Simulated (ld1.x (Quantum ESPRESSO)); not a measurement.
# u(r) = r·R(r): atom against pseudo-atom (Cm (Z = 96))

Columns: radius, all-electron u(r) and pseudo u(r) of the 6d shell (level -2.45 eV) of curium in the configuration [Xe] 4f14 5d10 5f6.5 6s2 6p6 6d1.5 7s2 7p0; PBE, scalar-relativistic, TM scheme, ld1.x (Quantum ESPRESSO) 7.5.

```
r (bohr)  all-electron   pseudo
   0.145        0.0033  -0.0009
   0.290       -0.1560  -0.0073
   0.435        0.0915  -0.0237
   0.580        0.2594  -0.0536
   0.725        0.2440  -0.0982
   0.870        0.1175  -0.1570
   1.015       -0.0453  -0.2270
   1.160       -0.2017  -0.3035
   1.305       -0.3337  -0.3807
   1.450       -0.4366  -0.4524
   1.595       -0.5117  -0.5136
   1.740       -0.5629  -0.5609
   1.885       -0.5948  -0.5930
   2.030       -0.6116  -0.6107
   2.175       -0.6168  -0.6166
   2.320       -0.6136  -0.6135
   2.465       -0.6041  -0.6041
   2.610       -0.5903  -0.5903
   2.755       -0.5735  -0.5735
   2.900       -0.5547  -0.5547
   3.045       -0.5345  -0.5345
   3.190       -0.5136  -0.5136
   3.335       -0.4923  -0.4923
   3.480       -0.4708  -0.4708
   3.625       -0.4495  -0.4495
   3.770       -0.4284  -0.4284
```

**Question.** How many radial nodes do the two functions have?

**Answer.** The all-electron 6d function has n − l − 1 = 3; the pseudo-wave has 0, since the states of the same l below it are removed with the core.

**Question.** At about which radius was the pseudo-wave matched?

**Answer.** 2.50 bohr. The columns agree to 0.0005 from 2.17 bohr on; several derivatives are matched, so the curves merge somewhat inside the radius.

**Question.** Is the pseudo-wave norm-conserving?

**Answer.** Yes: the TM scheme keeps the norm inside the radius equal to the all-electron one, which fixes the energy derivative of the logarithmic derivative at the level.

Timing: the run behind this needed 4.1 s of wall time on one thread (processor not recorded).
